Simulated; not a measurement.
Reaction (redistribution): `[AlH2][O][GaH2]` + `OBC=S` → `O[BH][GaH2]` + `[AlH2][O]C=S`

Program: an electronic-structure code. Geometries: PBE0-D4/def2-TZVP. ΔE: electronic, gas phase. CCSD(T)/CBS adds triple-zeta CCSD(T) − MP2 to the extrapolated MP2 energy (def2 sets, frozen cores). DFT in def2-TZVPP. For Ga outer-core shells are correlated without core-valence functions, which leaves a few kJ/mol of doubt a bond. Scalar relativity is left out up to krypton. One conformer a species, not always the lowest.

```
         level  ΔE (eV)
        PBE-D4     1.23
        B97M-V     1.42
    r2SCANh-D4     1.39
      BHLYP-D4     1.51
        B2PLYP     1.52
       r2SCAN0     1.41
       LC-ωPBE     1.40
CCSD/CBS(def2)     1.57
```

What does CCSD(T)/CBS give? (Estimate.)

The calculation gave: +1.55 eV. The listed levels differ from it by -0.32, -0.13, -0.16, -0.04, -0.03, -0.14, -0.15, 0.02 eV.

Largest T1 diagnostic among the species: 0.018.

From r2SCAN to r2SCAN0 (25 % exact exchange), in def2-TZVPP and without D4, ΔE moves by +0.04 eV. Leaving LDA and LC-ωPBE aside and taking each functional with its dispersion term where it has one, the values, not all of them listed here, spread over 0.31 eV, from revPBE-D4 to B2PLYP. At CCSD(T), def2-SVP lies +0.07 eV from the extrapolated value and def2-TZVPP +0.03 eV.

CCSD(T)/CBS has its own doubt, a few kJ/mol and more with outer-core shells, so smaller differences from it don't rank the levels.

Wall times of runs on species here (7 atoms): revPBE-D4/def2-TZVPP single point (4 runs), 0.8 to 4.1 s each; PBE-D4/def2-TZVPP single point (4 runs), 0.95 to 5.5 s each; B97M-V/def2-TZVPP single point (4 runs), 2.8 to 14 s each; PBE0-D4/def2-TZVP vibrational analysis (4 runs), 33 s to 2.5 min each. They ran on 2 threads of various AMD EPYC, Arm Neoverse and Intel Xeon processors. The hosts were shared with other jobs. The program was a development build.
